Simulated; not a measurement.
Results of a calculation; reference values are marked as such.
The radium ion Ra72+, 16 electrons, occupied as [Ne] 3s2 3p4.

Level of theory: Dirac Kohn-Sham, PBE, spin-unpolarised, spherical densities, finite nucleus; open shells fill j = l - 1/2 first; Fermi nuclear charge, rms radius 5.7211 fm (a radial shooting solver on a logarithmic mesh with Libxc functionals).

Energy parts (hartree):
part                       energy
total                 -18611.5776
kinetic                23315.2647
electron-nucleus      -43349.8795
Hartree                 1636.0826
exchange-correlation    -213.0454

Orbitals (lengths in bohr, moments of r in powers of bohr; r(max) is where P^2 peaks; r(90%) holds 90 % of the orbital's charge):
| orbital | occ. | eigenvalue (hartree) | <r^2> | r(90%) | r(max) | <1/r> | small-component weight |
|---|---|---|---|---|---|---|---|
| 1s1/2 | 2 | -4052.102 | 0.0002963 | 0.0268 | 0.008783 | 113.4 | 1.15e-01 |
| 2s1/2 | 2 | -926.5078 | 0.004310 | 0.0943 | 0.05167 | 28.71 | 2.73e-02 |
| 2p1/2 | 2 | -903.6298 | 0.002988 | 0.0819 | 0.03724 | 28.61 | 2.73e-02 |
| 2p3/2 | 4 | -788.3853 | 0.004103 | 0.0942 | 0.04554 | 21.87 | 2.37e-02 |
| 3s1/2 | 2 | -369.3322 | 0.02485 | 0.216 | 0.1402 | 11.30 | 1.06e-02 |
| 3p1/2 | 2 | -360.7660 | 0.02202 | 0.206 | 0.1294 | 11.21 | 1.06e-02 |
| 3p3/2 | 2 | -329.9254 | 0.02661 | 0.225 | 0.1440 | 9.364 | 9.58e-03 |

The highest occupied level is 3p3/2 at -8977.7 eV. The density falls to 0.001 e/bohr^3 at r = 0.47 bohr. The electron density at the nucleus is 4.421e+06 e/bohr^3.

Timing: the calculation behind this took 0.04 s of wall time on one thread (processor not recorded).
